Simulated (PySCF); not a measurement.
33S chemical shifts

One averaged value for each set of equivalent atoms, one conformer, no solvent, non-relativistic. Structure optimised with GFN2-xTB; σ from GIAO-PBE0/pcSseg-1; PySCF 2.14.0 with density-fitted response routines.

Shieldings were converted by a linear fit to measured shifts: 33S (scatter 33.3 ppm rms vs sulfate, solution or neat liquid). Occasional misses reach two or three times the rms, and more in compound classes unlike the fitted ones.

(1) Give the 33S shifts of `CSc1ccsc1S(=O)(=O)Cl`, `CC(C)[P@@H](=S)CC#N`, `C=C1CC[C@H]1S(=O)(=O)O`, `CP1(=S)CCSCC1`, `CCC[P@H](=S)C[SiH3]`.

(2) Order these by 33S shift, lowest first.
A. CP(C)(=S)CCC#N
B. C=C[C@H]1CCOS1(=O)=O
C. S=[PH]1C=CC=C1
D. CC(C)[P@H](=S)C[SiH3]
E. C=C1C=C(SC)O[SiH2]1

Answers

(1) 
| compound | environment | δ (ppm) |
| --- | --- | --- |
| [CH3:1][S:2][c:3]1[cH:4][cH:5][s:6][c:7]1[S:8](=[O:9])(=[O:10])[Cl:11] | S8: sulfonyl sulfur | -23 |
| [CH3:1][S:2][c:3]1[cH:4][cH:5][s:6][c:7]1[S:8](=[O:9])(=[O:10])[Cl:11] | S6: aromatic ring sulfur | -82 |
| [CH3:1][S:2][c:3]1[cH:4][cH:5][s:6][c:7]1[S:8](=[O:9])(=[O:10])[Cl:11] | S2: sulfide sulfur | -285 |
| CC(C)[P@@H](=S)CC#N | sulfur bonded to P | -595 |
| C=C1CC[C@H]1S(=O)(=O)O | sulfonyl sulfur | -5 |
| [CH3:1][P:2]1(=[S:3])[CH2:4][CH2:5][S:6][CH2:7][CH2:8]1 | S6: sulfide sulfur | -285 |
| [CH3:1][P:2]1(=[S:3])[CH2:4][CH2:5][S:6][CH2:7][CH2:8]1 | S3: sulfur bonded to P | -559 |
| CCC[P@H](=S)C[SiH3] | sulfur bonded to P | -587 |

(2) C (-649 ppm, sulfur bonded to P), D (-604 ppm, sulfur bonded to P), A (-540 ppm, sulfur bonded to P), E (-297 ppm, sulfide sulfur), B (21 ppm, sulfonyl sulfur).

Run times: 10 timed runs behind this (PBE0/pcSseg-1 NMR shielding; inputs of 11 to 20 atoms) needed 13 s to 2.7 min of wall time each (median 45 s), on one thread of various AMD EPYC and Arm Neoverse processors (where recorded). Some hosts were shared, so the times are rough.
